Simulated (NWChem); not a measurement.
System: BH$_{2}$OClF$_{2}$; SMILES of its parts FB(F)Cl.O

```xyz
7

B      0.2704     0.2372     0.0008
F      0.7443     0.7582     1.1543
F      0.7579     0.7642    -1.1439
Cl    -0.0704    -1.5349    -0.0030
O     -1.3653     1.0045    -0.0114
H     -1.3455     1.6319    -0.7576
H     -1.4086     1.5383     0.8033
```
Atoms are numbered in this order, from 1.

All runs: NWChem. Medium grid unless said otherwise, to which SCAN and Minnesota functionals are sensitive. The geometry was optimised at B3LYP/6-31G* (spherical d). Hybrids' shares of exact exchange are those that their runs print; pure functionals count as 0. The functionals differ in more than this share.

| row | share of exact exchange | orbital gap (eV) |
|---|---|---|
| PBE/def2-SVP | 0.00 | 6.09 |
| PW91/def2-SVP | 0.00 | 5.97 |
| B3LYP/def2-SVP | 0.20 | withheld |
| PBE0/def2-SVP | 0.25 | 8.67 |
| MPW1K/def2-SVP | 0.43 | 10.47 |
| MN15/def2-SVP | 0.44 | 10.44 |

Q: Fit a straight line of the last column on the one before it, predict the withheld value, and compare with the run.

A: 
1. Means of the 5 shown rows: x = 0.224, y = 8.328. Slope Σ(x − x̄)(y − ȳ)/Σ(x − x̄)² = 1.936/0.1901 = 10.18; intercept 6.048.
2. The shown rows scatter about the line by 0.068 (root mean square); the largest residual is -0.09, at MN15/def2-SVP.
3. At x = 0.20 (B3LYP/def2-SVP; inside the shown range) the line gives 8.08.
4. The run gives 7.85, -0.23 from the line, 3.4 times the scatter.
